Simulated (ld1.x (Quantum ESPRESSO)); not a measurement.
polonium, TM: configuration errors across variants

ld1.x (Quantum ESPRESSO) 7.5 input, shortened:

```
&input
   title='Po', zed=84., rel=1, dft='BLYP', iswitch=3,
   config='[Xe] 4f14 5d10 6s2 6p3.5 6d-2'
 /
 &inputp
   pseudotype=2, tm=.true., lloc=0,
   nlcc=.true.
 /
3
6P  2  1   3.50   0.00  1.15  1.15  0.0
6D  3  2  -2.00  -0.05  1.40  1.40  0.0
6S  1  0   2.00   0.00  1.40  1.40  0.0
 &test
   configts(1)='6s2 6p3.5'
 /
```

All-electron excitation energies from the reference (eV): (1) 6s2 6p3 5.463; (2) 6s2 6p2 22.372; (3) 6s2 6p0 82.561.

The default core radius of the base comes out at 1.66 bohr.

Tests that are not counted but printed errors over 1 eV. “base”: 6s2 6p4 (solver errors, printed error -141 eV); 6s2 6p4.3 (solver errors, printed error -99.0 eV); 2 more. “wave 6d channel at -0.05 Ry: rc 1.40 bohr becomes 6d channel at 5.83 Ry: rc 1.40 bohr”: 6s2 6p4 (solver errors, printed error -141 eV); 6s2 6p4.3 (solver errors, printed error -99.0 eV); 2 more. “wave 6s (bound): rc 1.40 bohr becomes 6s (bound): rc 1.42 bohr”: 6s2 6p4 (solver errors, printed error -141 eV); 6s2 6p4.3 (solver errors, printed error -99.0 eV); 2 more. “wave 6d channel at -0.05 Ry: rc 1.40 bohr becomes 6d channel at -0.05 Ry: rc 2.14 bohr”: 6s2 6p4 (solver errors, printed error -141 eV); 6s2 6p4.3 (solver errors, printed error -99.0 eV); 2 more.

3 further variants failed, have other tests or too few solved ones, and are left out.

A true bound ghost makes a file unfit for plane-wave use even where its test errors are small: the radial tests pick states by their node count and pass the ghost by.

Errors AE − PS in meV (a dash: test not solved or not reliable):

```csv
change,(1),(2),(3),bound ghosts
base,-14,-141,-398,not determined
wave 6d channel at -0.05 Ry: rc 1.40 bohr becomes 6d channel at 5.83 Ry: rc 1.40 bohr,-14,-141,-398,not determined
wave 6s (bound): rc 1.40 bohr becomes 6s (bound): rc 1.42 bohr,-14,-141,-398,not determined
wave 6p (bound): rc 1.15 bohr becomes 6p (bound): rc 1.52 bohr,-4.3,-37,-337,"p, d"
wave 6d channel at -0.05 Ry: rc 1.40 bohr becomes 6d channel at -0.05 Ry: rc 2.14 bohr,-14,-141,-398,not determined
"all radii but the core radius scaled by about 1.34 (s 1.88, p 1.54, d 1.88 bohr)",-4.6,-43,-443,"p, d"
```

**Question.** Give the same row for: core correction a·sin(br)/r model core inside 0.72 bohr.

**Answer.** –, –, –; bound ghosts: not determined. Not counted: all (the test run did not reproduce the reference configuration, from which every error is measured).

Time and hardware: 7 timed runs behind this took 2.1 to 12 s of wall time each (median 7.1 s), on one thread (processor not recorded).
